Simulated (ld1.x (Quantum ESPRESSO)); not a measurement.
## Scattering properties, PAW potential for U

U, PAW, made with ld1.x (Quantum ESPRESSO) 7.5 (PBE, scalar-relativistic). Core [Xe] 4f14 5d10, reference 5f2 6s2 6p6 6d2 7s2 7p0. Waves: 6s (bound): rcut 1.95, rcutus 2.55 bohr; 7s (bound): rcut 1.95, rcutus 2.55 bohr; 6p (bound): rcut 2.80, rcutus 3.50 bohr; 7p (bound, empty): rcut 2.80, rcutus 3.50 bohr; 6d (bound): rcut 2.65, rcutus 3.20 bohr; 6d channel at 3.95 Ry: rcut 2.65, rcutus 3.20 bohr; 5f (bound): rcut 0.95, rcutus 1.25 bohr; 5f channel at 0.2 Ry: rcut 0.95, rcutus 1.25 bohr. Local part: all-electron potential smoothed inside 1.15 bohr (lloc = -1). Core correction: Bessel-smoothed model core, default radius (core density twice the valence density). Augmentation charge: BESSEL, radius 0.90 bohr.

The phase is arctan(r·u′/u) with u = r·R(r), unwrapped; energies in Ry, scanned from -6 to 5 Ry. A pole is an energy at which the radial function vanishes at the test radius. The pseudo phase is shifted by a multiple of π to meet the all-electron one at the reference energy, and phase errors are pseudo minus all-electron; the curves can meet again beyond the range given. Levels narrower than the energy grid can be missing from the lists of poles.

| channel | radius (bohr) | reference energy (Ry) | poles, all-electron | poles, pseudo | unbroken range about the reference energy with phases within 0.05 rad | phase error 1 Ry above the reference energy (rad) |
| --- | --- | --- | --- | --- | --- | --- |
| s | 3.80 | -0.34 | -3.71, 0.67 | -3.71, 0.68 | below 2.1 | +0.002 |
| p | 3.80 | -0.09 | -1.82, 1.76 | -1.82, 2.15 | -1.9 to 0.2 | +0.060 |
| d | 3.80 | -0.23 | 0.12, 3.54 | 0.12, 1.42, 3.54 | below 0.9 | -0.027 |
| f | 3.80 | -0.47 | -0.44, 2.22 | -0.44, 2.22 | below 3.8 | -0.000 |

Note: ghost state, extra bound levels that the all-electron valence spectrum of the same l lacks: s at -106.6 eV (p not tested). A true bound ghost makes a file unfit for plane-wave use. Its overlap operator is not positive definite in a basis up to 400 Ry (lowest eigenvalue p -1.11), so the file is unfit for use: the generalised eigenproblem breaks down once the basis is large enough, and its test numbers describe a broken file.

Phases in the p channel:

```json
{"E (Ry)": "-6.00", "all-electron": "1.458", "pseudo": "1.460"}
{"E (Ry)": "-5.74", "all-electron": "1.456", "pseudo": "1.457"}
{"E (Ry)": "-5.48", "all-electron": "1.453", "pseudo": "1.454"}
{"E (Ry)": "-5.22", "all-electron": "1.450", "pseudo": "1.451"}
{"E (Ry)": "-4.96", "all-electron": "1.446", "pseudo": "1.448"}
{"E (Ry)": "-4.70", "all-electron": "1.442", "pseudo": "1.444"}
{"E (Ry)": "-4.44", "all-electron": "1.438", "pseudo": "1.440"}
{"E (Ry)": "-4.18", "all-electron": "1.433", "pseudo": "1.436"}
{"E (Ry)": "-3.92", "all-electron": "1.428", "pseudo": "1.431"}
{"E (Ry)": "-3.66", "all-electron": "1.421", "pseudo": "1.426"}
{"E (Ry)": "-3.40", "all-electron": "1.414", "pseudo": "1.420"}
{"E (Ry)": "-3.14", "all-electron": "1.406", "pseudo": "1.412"}
{"E (Ry)": "-2.88", "all-electron": "1.395", "pseudo": "1.403"}
{"E (Ry)": "-2.62", "all-electron": "1.382", "pseudo": "1.391"}
{"E (Ry)": "-2.36", "all-electron": "1.361", "pseudo": "1.372"}
{"E (Ry)": "-2.10", "all-electron": "1.312", "pseudo": "1.327"}
{"E (Ry)": "-1.84", "all-electron": "-1.510", "pseudo": "-1.508"}
{"E (Ry)": "-1.58", "all-electron": "-1.751", "pseudo": "-1.739"}
{"E (Ry)": "-1.32", "all-electron": "-1.795", "pseudo": "-1.781"}
{"E (Ry)": "-1.06", "all-electron": "-1.836", "pseudo": "-1.821"}
{"E (Ry)": "-0.80", "all-electron": "-1.887", "pseudo": "-1.874"}
{"E (Ry)": "-0.54", "all-electron": "-1.966", "pseudo": "-1.956"}
{"E (Ry)": "-0.28", "all-electron": "-2.111", "pseudo": "-2.107"}
{"E (Ry)": "-0.02", "all-electron": "-2.448", "pseudo": "-2.447"}
{"E (Ry)": "0.24", "all-electron": "-3.323", "pseudo": "-3.265"}
{"E (Ry)": "0.50", "all-electron": "-4.120", "pseudo": "-4.036"}
{"E (Ry)": "0.76", "all-electron": "-4.417", "pseudo": "-4.351"}
{"E (Ry)": "1.02", "all-electron": "-4.551", "pseudo": "-4.494"}
{"E (Ry)": "1.28", "all-electron": "-4.627", "pseudo": "-4.576"}
{"E (Ry)": "1.54", "all-electron": "-4.678", "pseudo": "-4.630"}
{"E (Ry)": "1.80", "all-electron": "-4.717", "pseudo": "-4.670"}
{"E (Ry)": "2.06", "all-electron": "-4.751", "pseudo": "-4.702"}
{"E (Ry)": "2.32", "all-electron": "-4.784", "pseudo": "-4.731"}
{"E (Ry)": "2.58", "all-electron": "-4.818", "pseudo": "-4.758"}
{"E (Ry)": "2.84", "all-electron": "-4.859", "pseudo": "-4.785"}
{"E (Ry)": "3.10", "all-electron": "-4.914", "pseudo": "-4.814"}
{"E (Ry)": "3.36", "all-electron": "-5.000", "pseudo": "-4.850"}
{"E (Ry)": "3.62", "all-electron": "-5.172", "pseudo": "-4.897"}
{"E (Ry)": "3.88", "all-electron": "-5.656", "pseudo": "-4.966"}
{"E (Ry)": "4.14", "all-electron": "-6.812", "pseudo": "-5.087"}
{"E (Ry)": "4.40", "all-electron": "-7.385", "pseudo": "-5.357"}
{"E (Ry)": "4.66", "all-electron": "-7.577", "pseudo": "-6.121"}
{"E (Ry)": "4.92", "all-electron": "-7.668", "pseudo": "-7.071"}
```

The phases are scanned on a grid, which can step over a narrow ghost, so a range of agreement may be shorter than given.

Timing: the run behind this needed 1.5 s (wall time) on one thread (processor not recorded).
